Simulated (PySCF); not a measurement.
**Electron correlation in Tc⁻ (technetium, charge -1)**

[Kr] 4d6 5s2, high-spin 5D determinant. Computed with PySCF 2.14 in x2c-TZVPPall with one added diffuse shell each of s, p, d, f type (9s7p7d3f1g, 95 functions), with scalar relativity by spin-free X2C-1e. Frozen: [Kr]; 8 electrons correlated.

```csv
level,correlation energy (mhartree)
CCSD,-174.38
(T),-10.16
CCSD(T),-184.54
```

Diagnostics: T1 = 0.089, D1 = 0.3492, largest double amplitude 0.101.

Is a single reference adequate?

Not fully. T1 exceeds 0.03, a sign that the reference determinant is poor.
